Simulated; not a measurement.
Results of a calculation; reference values are marked as such.
Species: At+. Configuration: [Hg] 6p4. Code: a radial shooting solver on a logarithmic mesh with Libxc functionals. Model: scalar-relativistic Kohn-Sham, exchange-only PBE, spin-polarised, spherical densities, finite nucleus; open shells are filled with parallel spins first (spin-orbit coupling, left out, can overturn this in heavy ions); Fermi nuclear charge, rms radius 5.5391 fm.

X-ray form factor f0, the Fourier transform of the density (f0(0) = 84):

sin(theta)/lambda (1/angstrom)  f0 (electrons)
0.05                                    82.847
0.1                                     79.814
0.15                                    75.807
0.2                                     71.587
0.25                                    67.534
0.3                                     63.752
0.4                                     56.946
0.5                                     51.029
0.6                                     45.948
0.8                                     37.927
1                                       31.817
1.25                                    25.773
1.5                                     21.201
2                                       15.841

Cost: the calculation behind this took 0.28 s of wall time on one thread (processor not recorded).
